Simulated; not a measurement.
The numbers below are computed, except where a source is named.
Q: All-electron atom: neutral moscovium in [Rn] 5f14 6d10 7s1 7p4 (a chosen configuration; the ground configuration is not known). Code: a radial shooting solver on a logarithmic mesh with Libxc functionals. Model: scalar-relativistic Kohn-Sham, exchange-only r2SCAN, spin-polarised, spherical densities, finite nucleus; open shells are filled with parallel spins first (spin-orbit coupling, left out, can overturn this in heavy ions); meta-GGA in the generalised Kohn-Sham scheme; Fermi nuclear charge, rms radius 6.1 fm (estimated from 0.836 A^(1/3) + 0.57 fm). Some entries of the table are withheld. Estimate them.

orbital  occ.  eigenvalue (Ry)  <r> (bohr)
1s up       1        -15218.61    0.009298
1s down     1        -15218.61    0.009298
2s up       1        -3144.857     0.03909
2s down     1        -3144.856     0.03909
2p up       3        -2313.927     0.04012
2p down     3        -2313.926     0.04012
3s up       1        -850.5523      0.1025
3s down     1        -850.5502      0.1025
3p up       3        -629.3420      0.1131
3p down     3        -629.3399      0.1131
3d up       5        -502.3615      0.1048
3d down     5        -502.3597      0.1048
4s up       1        -247.5208      0.2185
4s down     1        -247.5170      0.2185
4p up       3        -175.9311      0.2475
4p down     3        -175.9270      0.2475
4d up       5        -127.4742      0.2560
4d down     5        -127.4699      0.2560
4f up       7        -83.58230      0.2425
4f down     7        -83.57840      0.2425
5s up       1        -66.43870      0.4308
5s down     1        -66.43263      0.4308
5p up       3        -42.64491      0.5010
5p down     3        -42.63898      0.5010
5d up       5        -24.75241      0.5624
5d down     5        -24.74388      0.5623
6s up       1        -13.23895      0.8658
6s down     1        -13.22628      0.8661
5f up       7         -8.43888      0.6558
5f down     7         -8.42827      0.6557
6p up       3         -6.56106       1.082
6p down     3         -6.54995       1.078
6d up       5         -1.74905       1.473
6d down     5         -1.67852       1.439
7s up       1         -1.52198       2.068
7s down     0         -1.30098       2.025
7p up       3              (1)         (2)
7p down     1              (3)         (4)

A: 
(1) 7p up eigenvalue (Ry): -0.40069
(2) 7p up <r> (bohr): 3.078
(3) 7p down eigenvalue (Ry): -0.19785
(4) 7p down <r> (bohr): 3.496

Time and hardware: the run behind this took 0.37 s of wall time on one thread (processor not recorded).
